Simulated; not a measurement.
Ni II, 27 electrons, occupied as [Ar] 3d9. Calculated with a radial shooting solver on a logarithmic mesh with Libxc functionals: scalar-relativistic Kohn-Sham, PBE, spin-unpolarised, spherical densities, point nucleus.

Local quantities along the radius. ELF = 1/(1 + alpha^2) is the electron localisation function; alpha = (tau - tau_W)/tau_unif compares the Pauli kinetic energy density with that of the uniform gas; -r V(r) is the screened charge that the Kohn-Sham potential presents (atomic units); 4 pi r^2 rho is in e/bohr. tau is taken from the large components.

r (bohr),ELF,alpha,-r V(r),4 pi r^2 rho
0.00229,1.000,0.01692,27.80,0.9837
0.002935,1.000,0.01733,27.73,1.542
0.003761,1.000,0.01811,27.64,2.392
0.004781,1.000,0.01932,27.53,3.614
0.006127,1.000,0.02121,27.38,5.446
0.007851,0.999,0.02407,27.20,8.036
0.01006,0.999,0.02844,26.96,11.54
0.01289,0.999,0.03536,26.66,16.01
0.01652,0.998,0.04684,26.28,21.27
0.02117,0.996,0.06718,25.82,26.72
0.02691,0.989,0.1045,25.26,31.22
0.03449,0.967,0.1846,24.56,33.79
0.0442,0.882,0.3654,23.72,33.35
0.05664,0.631,0.7650,22.73,30.35
0.07258,0.343,1.385,21.56,27.25
0.093,0.296,1.543,20.21,27.44
0.1192,0.498,1.003,18.76,32.10
0.1515,0.736,0.5995,17.19,37.42
0.1942,0.816,0.4753,15.42,37.36
0.2488,0.698,0.6574,13.54,29.30
0.3188,0.300,1.529,11.57,19.41
0.4086,0.215,1.913,9.578,16.09
0.5236,0.550,0.9042,7.730,19.06
0.6709,0.758,0.5653,5.913,20.39
0.8529,0.748,0.5808,4.394,16.30
1.093,0.591,0.8311,3.220,9.730
1.401,0.332,1.418,2.441,4.718
1.795,0.148,2.402,1.967,2.054
2.3,0.065,3.803,1.683,0.8302
2.947,0.024,6.387,1.508,0.2882
3.777,0.006,13.02,1.406,0.07593

On this mesh the ELF has minima near r = 0.082, 0.36 bohr, which separate the shells, and maxima near 0.19 (0.82), 0.76 (0.77).

Timing: the run behind this needed 0.07 s of wall time on one thread (processor not recorded).
